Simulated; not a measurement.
Reactions of `[SiH3][SiH2][SnH3]`.

Gas-phase electronic energies from the program, PBE0-D4/def2-TZVP geometries. CCSD(T)/CBS is the MP2 limit (def2-TZVPP, def2-QZVPP) plus CCSD(T) − MP2 in def2-TZVPP, frozen cores. This one scheme is used for every species. DFT in def2-TZVPP. Elements past krypton have def2 core potentials. For I, Sn outer-core shells are correlated without core-valence functions, which leaves a few kJ/mol of doubt a bond. One conformer a species, not always the lowest.

```csv
reaction,B2PLYP (kJ/mol),CCSD(T)/CBS(def2) (kJ/mol)
`[SiH3][SiH2][SnH3]` + H₂S → `S[SiH2][SnH3]` + SiH₄,-48,-45
`[SiH3][SiH2][SnH3]` + `CO[SiH2]N[SiH2]F` → `CO[SiH2][SnH3]` + `F[SiH2]N[SiH2][SiH3]`,41,42
`[SiH3][SiH2][SnH3]` + `[CH2]1[NH][AlH]1` → `[SiH3][SiH2][N]1[CH2][AlH]1` + `[SnH4]`,-34,-28
`[SiH3][SiH2][SnH3]` + `N[SiH](O)O` → `[NH2][SnH3]` + `O[SiH](O)[SiH2][SiH3]`,121,123
`[SiH3][SiH2][SnH3]` + NH₃ → `N[SiH2][SnH3]` + SiH₄,-33,-25
`[SiH3][SiH2][SnH3]` + `CC=N` → `N=C[CH2][SnH3]` + `[SiH3][SiH3]`,45,46
`[SiH3][SiH2][SnH3]` + `O[SiH2]PO` → `O[SiH2][SiH2][SnH3]` + `OP[SiH3]`,11,10
`[SiH3][SiH2][SnH3]` + `C[SiH2]BCl` → `Cl[SiH2][SnH3]` + `C[SiH2]B[SiH3]`,35,34
`[SiH3][SiH2][SnH3]` + HI → `[SiH3][SiH2]I` + `[SnH4]`,-52,-50
`[SiH3][SiH2][SnH3]` + `NBC(F)F` → `N[BH][SnH3]` + `FC(F)[SiH2][SiH3]`,68,68
```

Largest T1 diagnostic: 0.015, for `[CH2]1[NH][AlH]1`.

Wall times of runs on species here: CCSD(T)/def2-TZVPP single point (29 runs), 0.3 s to 5.5 min each. They ran on 2 to 4 threads of various AMD EPYC, Arm Neoverse and Intel Xeon processors (where recorded), plus one NVIDIA H100 GPU for 2 of the runs. Some shared hosts and GPUs; development build.
